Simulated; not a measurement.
`C[CH]([GeH3])C#N` + `[OH][InH][F]` → `N#C[O][InH][F]` + `C[CH2][GeH3]`  (substitution at a C–C bond)

Isolated molecules relaxed with PBE0-D4/def2-TZVP; ΔE leaves out vibrations. CCSD(T)/CBS adds triple-zeta CCSD(T) − MP2 to the extrapolated MP2 energy (def2 sets, frozen cores). DFT in def2-TZVPP. def2 core potentials past Kr. For Ge, In outer-core shells are correlated without core-valence functions, which leaves a few kJ/mol of doubt a bond. Scalar relativity is left out up to krypton. Each species was taken in one conformer, which may not be the lowest.

`C[CH]([GeH3])C#N`:

Cartesian coordinates in Å:
```
C 0.123 -0.984 -1.094
C 0.564 0.099 -0.108
Ge -0.681 0.232 1.439
C 0.664 1.398 -0.734
N 0.711 2.438 -1.228
H 0.827 -1.067 -1.925
H 0.071 -1.952 -0.592
H -0.861 -0.760 -1.509
H 1.545 -0.147 0.311
H -0.182 1.306 2.413
H -0.703 -1.145 2.121
H -2.077 0.582 0.906
```

`[OH][InH][F]`:

Z-matrix (Å, degrees):
```
In
O 1 1.966
F 1 1.944 2 106.4
H 1 1.691 2 134.0 3 -180.0
H 2 0.960 1 113.7 3 180.0
```

`N#C[O][InH][F]`:

Cartesian coordinates in Å:
```
N -0.876 -2.476 0.705
C -0.423 -1.636 0.050
O 0.079 -0.744 -0.702
In 0.384 1.203 -0.232
F -0.231 1.449 1.568
H 1.066 2.205 -1.388
```

`C[CH2][GeH3]`:

Z-matrix (Å, degrees):
```
C
C 1 1.522
H 1 1.094 2 111.5
H 1 1.093 2 111.5 3 -120.0
H 1 1.093 2 111.5 3 120.0
Ge 2 1.960 1 113.0 3 180.0
H 2 1.093 1 110.8 3 -59.1
H 2 1.093 1 110.8 3 59.0
H 6 1.541 2 110.0 1 -59.6
H 6 1.541 2 110.0 1 59.6
H 6 1.540 2 111.1 1 -180.0
```

CCSD(T)/CBS gives +53.1 kJ/mol.

(1) Another level gave +41.7 kJ/mol. Which?
A. HF/def2-TZVPP
B. PBE/def2-TZVPP
C. MP2/def2-TZVPP
D. B2PLYP/def2-TZVPP

Largest T1 diagnostic among the species: 0.017.

Results:

(1) D. B2PLYP 41.7, PBE 33.3, MP2/def2-TZVPP 55.7, HF/def2-TZVPP 27.7 kJ/mol.

The D4 term adds +3.5 kJ/mol with B3LYP and +2.0 kJ/mol with PBE0; it sums over pairs of atoms, weighted by their polarisabilities, and B3LYP, whose exchange is more repulsive, gets the larger term. In def2-TZVPP, CCSD(T) changes the Hartree–Fock value by +20.4 kJ/mol (the triples alone add +1.3 kJ/mol) and MP2 changes it by +28.0 kJ/mol.

B3LYP here is the variant with VWN-RPA as its local correlation; programs differ in this.

CCSD(T)/CBS has its own doubt, a few kJ/mol and more with outer-core shells, so smaller differences from it don't rank the levels.

Wall times of runs on species here (5 to 12 atoms): PBE0-D4/def2-TZVPP single point (4 runs), 1.5 to 3.5 s each on 2 to 4 threads; PBE0-D4/def2-TZVP relaxation (4 runs), 9 to 42 s each on 2 to 4 threads; PBE0-D4/def2-TZVP vibrational analysis (2 runs), 96 s to 2.2 min each on 2 to 4 threads; CCSD(T)/def2-TZVPP single point (4 runs), 11 s to 4 min each on 2 to 4 threads, plus one NVIDIA H100 GPU for one of the runs. They ran on various AMD EPYC and Arm Neoverse processors. The hosts and some GPUs were shared with other jobs. The program was a development build.
